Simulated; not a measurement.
CH3FGeOS (`[F][Ge]1([SH])[CH2][O]1`) at its PBE0-D4/def2-TZVP geometry, where that method's forces vanish. Charge 0, multiplicity 1.

```xyz
8

F    -0.8990    1.7184    1.3372
Ge   -0.5118    0.3793    0.3230
S    -2.3215   -0.8301    0.2325
C     1.1714    0.2741   -0.5117
O     1.0276   -0.4425    0.7552
H    -1.6387   -1.8675   -0.2845
H     1.8418    1.1319   -0.4714
H     1.3302   -0.3635   -1.3803
```

(1) What forces (eV/Å) does r2SCAN-D4/def2-TZVPP give on these atoms in the Gaussian-basis code of the program? (Estimate.)

Answers

(1) The program gave:
```
F1   0.001  0.037  0.068
Ge2 -0.130  0.064 -0.133
S3  -0.059 -0.035  0.032
C4   0.113  0.150 -0.287
O5   0.069 -0.211  0.320
H6   0.011 -0.004 -0.004
H7   0.000  0.005  0.004
H8  -0.005 -0.006  0.001
```

Wall times of runs on this molecule (8 atoms): PBE0-D4/def2-TZVPP single point, 3 s; PBE0-D4/def2-TZVP relaxation, 57 s. They ran on 4 threads of Arm Neoverse V1. The hosts were shared, so the times are rough. The program was a development build.
